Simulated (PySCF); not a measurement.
Zr, triplet (core potentials on Zr); M06L/def2-SV(P) run with PySCF.

Starting point, a job that works:

Input for PySCF:
```python
from pyscf import gto, scf, dft

mol = gto.Mole()
mol.atom = '''
    Zr    0.00000000    0.00000000    0.00000000
'''
mol.basis = 'def2-sv(p)'
mol.ecp = {'Zr': 'def2-sv(p)'}
mol.spin = 2
mol.verbose = 3
mol.build()

mf = dft.UKS(mol)
mf.xc = 'm06l'
mf.kernel()
mf.analyze()
```

It converges to -46.88496 Eh.

Edit:
```diff
 mf = dft.UKS(mol)
-mf.xc = 'm06l'
+mf.func = 'm06l'
 mf.kernel()
```

### Question
What happens when this is run?

### Answer
The functional was set on a name that is no attribute, so the default LDA ran. The run ends without an error, but with the wrong result: -46.74973 Eh against -46.88496 Eh for the correct input (84.9 kcal/mol). Signs: functional in use LDA,VWN in place of m06l.

Edit:
```diff
 mf = dft.UKS(mol)
-mf.xc = 'm06l'
+mf.xc = 'm066l'
 mf.kernel()
```

### Question
What happens when this is run?

### Answer
The functional is misspelt as m066l. The run stops with an error: `KeyError: "LibXCFunctional: name 'M066L' not found."`.

Edit:
```diff
 '''
-mol.basis = 'def2-sv(p)'
-mol.ecp = {'Zr': 'def2-sv(p)'}
+mol.basis = '6-311g**'
 mol.spin = 2
```

### Question
What happens when this is run?

### Answer
6-311G** has no functions for one of the elements. The run stops with an error: `pyscf.lib.exceptions.BasisNotFoundError: Basis set not found for Zr in 6-311g**`.
